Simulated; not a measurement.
Mt, configuration [Rn] 5f14 6d7 7s2 (a chosen configuration; the ground configuration is not known). All-electron calculation, scalar-relativistic Kohn-Sham, PBE, spin-polarised, spherical densities, finite nucleus; open shells are filled with parallel spins first (spin-orbit coupling, left out, can overturn this in heavy ions); Fermi nuclear charge, rms radius 6.02 fm (estimated from 0.836 A^(1/3) + 0.57 fm). Program: a radial shooting solver on a logarithmic mesh with Libxc functionals.

Local quantities along the radius. ELF = 1/(1 + alpha^2) is the electron localisation function; alpha = (tau - tau_W)/tau_unif compares the Pauli kinetic energy density with that of the uniform gas (summed over spins); r v_xc is r times the local exchange-correlation potential of spin up (hartree bohr); 4 pi r^2 rho is in e/bohr. tau is taken from the large components.

| r (bohr) | ELF | alpha | r v_xc | 4 pi r^2 rho |
|---|---|---|---|---|
| 0.000631 | 1.000 | 0.01322 | -0.1738 | 35.24 |
| 0.000862 | 1.000 | 0.01634 | -0.1965 | 49.41 |
| 0.001187 | 1.000 | 0.02112 | -0.2262 | 68.25 |
| 0.001622 | 0.999 | 0.02850 | -0.2623 | 90.79 |
| 0.002216 | 0.998 | 0.04098 | -0.3051 | 116.3 |
| 0.003027 | 0.996 | 0.06394 | -0.3527 | 141.6 |
| 0.004135 | 0.988 | 0.1106 | -0.4015 | 161.5 |
| 0.005695 | 0.954 | 0.2199 | -0.4469 | 169.6 |
| 0.00778 | 0.814 | 0.4784 | -0.4810 | 162.2 |
| 0.01063 | 0.496 | 1.008 | -0.5042 | 147.3 |
| 0.01452 | 0.334 | 1.412 | -0.5339 | 145.2 |
| 0.01984 | 0.494 | 1.011 | -0.6453 | 173.9 |
| 0.02732 | 0.729 | 0.6104 | -0.7995 | 217.4 |
| 0.03732 | 0.702 | 0.6509 | -0.8829 | 220.6 |
| 0.05099 | 0.405 | 1.212 | -0.8845 | 184.7 |
| 0.06965 | 0.441 | 1.127 | -1.003 | 192.4 |
| 0.09592 | 0.695 | 0.6630 | -1.228 | 224.6 |
| 0.131 | 0.467 | 1.068 | -1.207 | 174.7 |
| 0.179 | 0.423 | 1.167 | -1.289 | 156.2 |
| 0.2446 | 0.706 | 0.6455 | -1.535 | 167.5 |
| 0.3341 | 0.404 | 1.216 | -1.335 | 93.17 |
| 0.4601 | 0.471 | 1.060 | -1.384 | 68.59 |
| 0.6286 | 0.627 | 0.7719 | -1.519 | 61.68 |
| 0.8588 | 0.459 | 1.086 | -1.371 | 34.87 |
| 1.173 | 0.502 | 0.9959 | -1.300 | 19.00 |
| 1.603 | 0.482 | 1.036 | -1.210 | 9.601 |
| 2.207 | 0.441 | 1.127 | -1.082 | 4.427 |
| 3.016 | 0.411 | 1.198 | -0.8930 | 1.764 |
| 4.12 | 0.209 | 1.946 | -0.6217 | 0.4460 |
| 5.628 | 0.031 | 5.619 | -0.4449 | 0.05954 |
| 7.689 | 0.001 | 32.74 | -0.2120 | 0.003352 |

On this mesh the ELF has minima near r = 0.015, 0.060, 0.15, 0.39, 0.86 bohr, which separate the shells, and maxima near 0.032 (0.75), 0.096 (0.69), 0.24 (0.71), 0.54 (0.63), 1.4 (0.51), 2.6 (0.44).

Timing: the run behind this took 0.44 s of wall time on one thread (processor not recorded).
